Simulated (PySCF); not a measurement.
H2BO3, charge -1, singlet, geometry from GFN2-xTB (a state made from the parent by changing its charge); CASSCF(6,4)/cc-pVDZ (PySCF).

The PySCF input:
```python
from pyscf import gto, scf, mcscf
import numpy

mol = gto.Mole()
mol.atom = '''
    O     1.39719664   -0.49191128    0.00502636
    B     0.21035898   -0.07406112    0.00075676
    O    -0.98571404   -0.94172050   -0.01182380
    O    -0.17838640    1.35156556    0.00763599
    H    -1.78424660   -0.41233325    0.00450589
    H    -1.13231782    1.43916864   -0.01499811
'''
mol.basis = 'cc-pvdz'
mol.charge = -1
mol.verbose = 4
mol.build()

mf = scf.RHF(mol)
mf.kernel()
mc = mcscf.CASSCF(mf, 4, 6)
mc.fix_spin_(ss=0.0)
mc.kernel()
occ = numpy.linalg.eigvalsh(mc.fcisolver.make_rdm1(mc.ci, mc.ncas, mc.nelecas))[::-1]
ss = mc.fcisolver.spin_square(mc.ci, mc.ncas, mc.nelecas)[0]
print('natural occupations', occ.round(4), ' <S^2>', round(ss, 4))
```

**Question.** Predict the main parts of the log of this PySCF run.

**Answer.** 
```
PySCF version 2.14.0

[INPUT] verbose = 4
[INPUT] num. atoms = 6
[INPUT] num. electrons = 32
[INPUT] charge = -1
[INPUT] spin (= nelec alpha-beta = 2S) = 0
[INPUT] symmetry False subgroup None
[INPUT] Mole.unit = angstrom
[INPUT] Symbol           X                Y                Z      unit          X                Y                Z       unit  Magmom
[...]
nuclear repulsion = 105.263498784548
number of shells = 26
number of NR pGTOs = 118
number of NR cGTOs = 66
basis = cc-pvdz
ecp = {}

******** <class 'pyscf.scf.hf.RHF'> ********
method = RHF
initial guess = minao
damping factor = 0
level_shift factor = 0
DIIS = <class 'pyscf.scf.diis.CDIIS'>
diis_start_cycle = 1
diis_space = 8
diis_damp = 0
SCF conv_tol = 1e-09
SCF conv_tol_grad = None
SCF max_cycles = 50
direct_scf = True
direct_scf_tol = 1e-13
Set gradient conv threshold to 3.16228e-05
Initial guess from minao.
init E= -250.743876050275
[...]
cycle= 1 E= -250.393948062775  delta_E= 0.35  |g|= 0.943  |ddm|=  2.2
[...]
cycle= 2 E= -250.515680140148  delta_E= -0.122  |g|= 0.595  |ddm|= 0.953
[...]
cycle= 3 E= -250.578867785709  delta_E= -0.0632  |g|= 0.0611  |ddm|= 0.358
[...]
cycle= 4 E= -250.579998624476  delta_E= -0.00113  |g|= 0.028  |ddm|= 0.063
[...]
cycle= 5 E= -250.580220592967  delta_E= -0.000222  |g|= 0.00673  |ddm|= 0.0266
[...]
cycle= 6 E= -250.580244054242  delta_E= -2.35e-05  |g|= 0.00235  |ddm|= 0.00924
[...]
cycle= 7 E= -250.580248071967  delta_E= -4.02e-06  |g|= 0.000637  |ddm|= 0.00451
[...]
cycle= 8 E= -250.58024840583  delta_E= -3.34e-07  |g|= 0.000155  |ddm|= 0.00144
[...]
cycle= 9 E= -250.580248422982  delta_E= -1.72e-08  |g|= 3.95e-05  |ddm|= 0.000325
[...]
cycle= 10 E= -250.580248424053  delta_E= -1.07e-09  |g|= 9.14e-06  |ddm|= 8.53e-05
[...]
cycle= 11 E= -250.580248424101  delta_E= -4.81e-11  |g|= 1.66e-06  |ddm|= 1.87e-05
[...]
Extra cycle  E= -250.580248424101  delta_E= 1.71e-13  |g|= 9.02e-07  |ddm|= 2.14e-06
converged SCF energy = -250.580248424101

******** <class 'pyscf.mcscf.mc1step.CASSCF'> ********
CAS (3e+3e, 4o), ncore = 13, nvir = 49
max_cycle_macro = 50
max_cycle_micro = 4
conv_tol = 1e-07
conv_tol_grad = None
orbital rotation max_stepsize = 0.02
orbital rotation threshold for CI restart = 0.01
augmented hessian ah_max_cycle = 30
augmented hessian ah_conv_tol = 1e-12
augmented hessian ah_linear dependence = 1e-14
augmented hessian ah_level shift = 1e-08
augmented hessian ah_start_tol = 2.5
augmented hessian ah_start_cycle = 3
[...]
CASCI E = -250.580275612908  S^2 = 0.0000000
[...]
macro iter  40 (  7 JK    2 micro), CASSCF E = -250.602450179916  dE = -2.90828088e-05  S^2 = 0.0000000
               |grad[o]|=0.00196  |grad[c]|=0.00961  |ddm|=0.000346  |maxRot[o]|=0.0698
macro iter  41 (  7 JK    2 micro), CASSCF E = -250.602474705730  dE = -2.45258134e-05  S^2 = 0.0000000
               |grad[o]|=0.00138  |grad[c]|=0.00983  |ddm|=0.000407  |maxRot[o]|=0.0698
macro iter  42 (  7 JK    2 micro), CASSCF E = -250.602491985824  dE = -1.72800940e-05  S^2 = 0.0000000
               |grad[o]|=0.000948  |grad[c]|=0.0105  |ddm|=0.000281  |maxRot[o]|=0.0698
macro iter  43 (  7 JK    2 micro), CASSCF E = -250.602500977540  dE = -8.99171616e-06  S^2 = 0.0000000
               |grad[o]|=0.000603  |grad[c]|=0.0108  |ddm|=0.000223  |maxRot[o]|=0.0698
macro iter  44 (  5 JK    1 micro), CASSCF E = -250.602502839080  dE = -1.86153974e-06  S^2 = 0.0000000
               |grad[o]|=0.000325  |grad[c]|=0.00339  |ddm|=6.57e-05  |maxRot[o]|= 0.04
macro iter  45 (  6 JK    1 micro), CASSCF E = -250.602503862383  dE = -1.02330347e-06  S^2 = 0.0000000
               |grad[o]|=0.000439  |grad[c]|=0.00315  |ddm|=4.62e-05  |maxRot[o]|=0.0376
macro iter  46 (  7 JK    2 micro), CASSCF E = -250.602506704378  dE = -2.84199444e-06  S^2 = 0.0000000
               |grad[o]|=0.00086  |grad[c]|=0.00557  |ddm|=9.21e-05  |maxRot[o]|=0.0388
macro iter  47 ( 12 JK    3 micro), CASSCF E = -250.602502872616  dE =  3.83176186e-06  S^2 = 0.0000000
               |grad[o]|=0.00119  |grad[c]|=0.00732  |ddm|=0.000741  |maxRot[o]|=0.0539
macro iter  48 ( 21 JK    4 micro), CASSCF E = -250.602505623946  dE = -2.75133050e-06  S^2 = 0.0000000
               |grad[o]|=0.00219  |grad[c]|=0.000909  |ddm|=0.000104  |maxRot[o]|=0.0197
macro iter  49 (  7 JK    2 micro), CASSCF E = -250.602508097153  dE = -2.47320676e-06  S^2 = 0.0000000
               |grad[o]|=0.000582  |grad[c]|=0.00167  |ddm|=0.000208  |maxRot[o]|=0.0383
macro iter  50 ( 17 JK    4 micro), CASSCF E = -250.602498786657  dE =  9.31049593e-06  S^2 = 0.0000000
               |grad[o]|=0.000211  |grad[c]|=0.0117  |ddm|=0.00104  |maxRot[o]|=0.0877
1-step CASSCF not converged,  50 macro (431 JK 112 micro) steps
CASSCF canonicalization
Density matrix diagonal elements [1.98090205 1.99703507 1.99961148 0.0224514 ]
CASSCF energy = -250.602498786657
CASCI E = -250.602498786657  E(CI) = -13.2606864605325  S^2 = 0.0000000
natural occupations [1.9997 1.9996 1.9783 0.0223]  <S^2> 0.0
```

Convergence was not reached.
